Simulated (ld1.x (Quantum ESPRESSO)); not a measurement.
Values are calculated unless marked as measured or tabulated.
# Pseudopotentials across the periodic table

Generated with ld1.x 7.5 (TM, RRKJ, ultrasoft, PAW), atompaw 4.2 or ONCVPSP 4.0.1. The cutoff is in Ry: for ld1.x and atompaw files where the sum of valence levels is converged to 10 mRy in a Bessel basis, for ONCV files where the hardest occupied wave has 1 mHa per electron of residual kinetic energy. The error is the largest all-electron minus pseudo excitation energy over each file’s own test configurations (ionisations up to +4, promotions, holes and added fractions of an electron), all of which were solved. The labels leave out finer settings (local radius, basis sizes, second energies), which also bear on the numbers. Spin-polarised tests are not counted. The rows are a selection from randomly drawn settings: files with unsolved tests, undetermined cutoffs or missed reference levels are left out.

A true bound ghost makes a file unfit for plane-wave use even where its test errors are small: the radial tests pick states by their node count and pass the ghost by.

| element | potential | cutoff (Ry) | largest error (meV) | bound ghosts |
| --- | --- | --- | --- | --- |
| Ge | TM, BLYP, scalar-relativistic, rc 1.60/2.05 (sp), local s, core correction yes, reference 4s2 4p1 | 30 | -178 | none |
| Br | TM semilocal, LDA (PZ), scalar-relativistic, rc 1.35/1.25 (sp), local p, core correction yes, reference 4s1.75 4p5.25 | 80 | -46 | none |
| Sb | PAW, LDA (PZ), scalar-relativistic, rc 2.10/2.40/1.65 (spd), local smoothed, core correction yes, reference 4d10 5s2 5p3 | 50 | -112 | s |
| W | TM semilocal, PBE, scalar-relativistic, rc 2.25/1.10/1.65 (spd), local d, core correction no, reference 5p6 5d5 6s1 6p0 | 110 | -194 | none |
| Po | TM, PBEsol, scalar-relativistic, rc 1.60/1.80/1.75/1.60 (spdf), local p, core correction no, reference 5d10 6s1.75 6p4.25 | 60 | -187 | s |

(1) Fill in the row for Rb: TM, PBEsol, scalar-relativistic, rc 3.80/3.25/4.20 (spd), local smoothed, core correction yes, reference 4d0 5s0.5 5p0.5.

(2) Fill in the row for S: PAW, PBEsol, non-relativistic, rc 1.45/1.65/1.25 (spd), local smoothed, core correction yes, reference 3s2 3p3.

Results:

(1) cutoff 6 Ry, largest error -1.7 meV, bound ghosts: p.

(2) cutoff 18 Ry, largest error -84 meV, bound ghosts: none.

Timing: 7 timed runs behind this needed 1.5 to 5 s of wall time each (median 2.4 s), on one thread (processor not recorded).
